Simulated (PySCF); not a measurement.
C₂H₉BFN, neutral, multiplicity 1. Atoms are numbered in the order given.

```xyz
14

B      0.0988    -0.1444     0.0000
F      1.4789     0.1535     0.0000
C     -0.4004    -0.8215     1.3736
H     -1.4981    -0.9342     1.4381
H      0.0230    -1.8371     1.4578
H     -0.0660    -0.2676     2.2709
C     -0.4004    -0.8215    -1.3736
H      0.0230    -1.8371    -1.4578
H     -1.4981    -0.9342    -1.4381
H     -0.0660    -0.2676    -2.2709
N     -0.5543     1.4269     0.0000
H     -1.5761     1.4226     0.0000
H     -0.2303     1.9324     0.8283
H     -0.2303     1.9324    -0.8283
```
Charge 0, spin multiplicity 1.

Geometry optimised at B3LYP-D3(BJ)/def2-SVP. The structure was generated by enumeration; whether it is a known compound was not checked.

These are PBE0/def2-TZVP run with PySCF values and carry that method's errors.

The molecule is in vacuum.

```
Quantity                                                                                                        Result
---------------------------------------------------------------------------------------------  -----------------------
total energy                                                                                        -260.97849 hartree
point group                                                                                                         Cs
highest occupied level                                                                                        -7.42 eV
lowest empty level                                                                                             0.03 eV
orbital gap                                                                                                    7.45 eV
dipole moment                                                                                                   5.10 D
quadrupole, principal values (traceless, Buckingham form, about the centre of nuclear charge)  -6.44, -4.05, 10.48 D·Å
mean static polarisability                                                                        51.6 bohr³ (7.65 Å³)
polarisability, principal values                                                                47.6, 53.0, 54.2 bohr³
```
